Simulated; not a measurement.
Reactions of `OC(F)(Cl)Cl`.

Isolated molecules relaxed with PBE0-D4/def2-TZVP; ΔE leaves out vibrations. CCSD(T)/CBS adds triple-zeta CCSD(T) − MP2 to the extrapolated MP2 energy (def2 sets, frozen cores). This one scheme is used for every species, atoms too. DFT in def2-TZVPP. Open shells (•) are unrestricted, without spin–orbit coupling. Spin–orbit coupling would lower the free atoms: a little for C, Cl, F, O. def2 core potentials past Kr. For Br, I outer-core shells are correlated without core-valence functions, so the limit isn't a true one: a few kJ/mol of doubt a bond, and 10 to 20 or more in all where bonds break to atoms. Scalar relativity is left out up to krypton. Each species was taken in one conformer, which may not be the lowest.

```
                                  reaction  B97M-V (kJ/mol)  B2PLYP (kJ/mol)  CCSD/CBS(def2) (kJ/mol)  HF/CBS(def2) (kJ/mol)  CCSD(T)/CBS(def2) (kJ/mol)
 `OC(F)(Cl)Cl` → C• + 2 Cl• + F• + H• + O•             2045             1991                     1972                   1267                        2034
`OC(F)(Cl)Cl` + HCl → `FC(Cl)(Cl)Cl` + H₂O               50               43                       37                     61                          35
 `OC(F)(Cl)Cl` + HBr → `OC(F)(Cl)Br` + HCl                5                2                        0                      8                           0
     `OC(F)(Cl)Cl` + H₂ → `OC(Cl)Cl` + H–F              -69              -85                      -95                    -93                         -91
   `OC(F)(Cl)Cl` → `F[C](Cl)Cl`• + `[OH]`•              426              417                      424                    272                         438
          `OC(F)(Cl)Cl` → `Cl[C]Cl` + `OF`              623              628                      642                    644                         634
  `OC(F)(Cl)Cl` + HI → `FC(Cl)(Cl)I` + H₂O               47               38                       27                     67                          23
  `OC(F)(Cl)Cl` + H₂O → `OC(O)(F)Cl` + HCl              -41              -39                      -38                    -59                         -34
 `OC(F)(Cl)Cl` + H₂O → `OC(O)(Cl)Cl` + H–F                2               -4                       -9                      0                         -10
```

Largest T1 diagnostic: 0.020, for `Cl[C]Cl`.

Wall times of runs on species here (2 to 7 atoms): PBE0-D4/def2-TZVPP single point (17 runs), 0.05 to 6 s each; CCSD(T)/def2-TZVPP single point (17 runs), 0.1 s to 2.4 min each; B97M-V/def2-TZVPP single point (17 runs), 0.15 to 11 s each; PBE0-D4/def2-TZVP vibrational analysis (17 runs), 0.15 s to 2.6 min each; PBE0-D4/def2-TZVP relaxation (17 runs), 0.15 to 40 s each. They ran on 2 to 4 threads of various AMD EPYC, Arm Neoverse and Intel Xeon processors (where recorded). Some hosts were shared with other jobs. The program was a development build.
